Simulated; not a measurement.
Relaxations of different proposals for one formula. C2H8F2Si2, drawn as C[Si](C)(F)[SiH2]F. Multiplicity 1 throughout.

Atoms are numbered as in this geometry, which each start damages in one way:

```xyz
14

C     -1.1291     1.4531     0.0379
Si    -0.0475     0.0478    -0.5440
C     -0.8873    -1.5784    -0.1787
F      0.2136     0.1873    -2.2038
Si     1.9089     0.1273     0.5277
F      2.8853    -1.1445     0.0063
H     -0.6278     2.4189    -0.1779
H     -2.1024     1.4144    -0.4927
H     -1.2992     1.3605     1.1303
H     -0.2425    -2.4127    -0.5234
H     -1.0572    -1.6692     0.9138
H     -1.8606    -1.6190    -0.7094
H      2.5712     1.4080     0.2398
H      1.6745     0.0066     1.9741
```
Charge 0, spin multiplicity 1.

The numbers are results of PBE0/def2-TZVP, restricted, not measurements.

```json
[
 {"": "A", "start": "all coordinates scaled by 0.85", "first stationary point": "minimum", "final structure": "same bonds", "point group": "C1", "ΔE (kcal/mol)": "0.0"},
 {"": "B", "start": "every atom displaced at random, sigma 0.30 A", "first stationary point": "minimum", "final structure": "same bonds", "point group": "C1", "ΔE (kcal/mol)": "0.0"},
 {"": "C", "start": "positions of Si2 and C3 exchanged", "first stationary point": "minimum", "final structure": "C[C@](F)([SiH3])[SiH2]F", "point group": "C1", "ΔE (kcal/mol)": "68.5"},
 {"": "D", "start": "all coordinates scaled by 1.20", "first stationary point": "minimum", "final structure": "same bonds", "point group": "C1", "ΔE (kcal/mol)": "0.0"},
 {"": "E", "start": "positions of C1 and F4 exchanged", "first stationary point": "minimum of the loosely bound pieces", "final structure": "complex of C2H5FSi2 + FH + H2 (closest contact C···H 1.9 Å)", "point group": "C1", "ΔE (kcal/mol)": "142.6"},
 {"": "F", "start": "every atom displaced at random, sigma 0.10 A", "first stationary point": "minimum", "final structure": "same bonds", "point group": "C1", "ΔE (kcal/mol)": "0.0"},
 {"": "G", "start": "bond C1-H7 stretched by 0.9 A", "first stationary point": "minimum", "final structure": "same bonds", "point group": "C1", "ΔE (kcal/mol)": "0.0"}
]
```

ΔE is the electronic energy of the final structure above the lowest one found. Bonds are judged by distance (1.2 times the sum of covalent radii, 1.32 for bridging hydrogen, 1.5 where pieces are held stiffly; atoms across a flat four-ring of two O, N, S or halogen bridges, and doubly bridged s-block atoms, are not joined). An optimiser finds the nearest stationary point, so a lower structure may exist.
E: Distances between the pieces and their soft modes are only loosely converged.
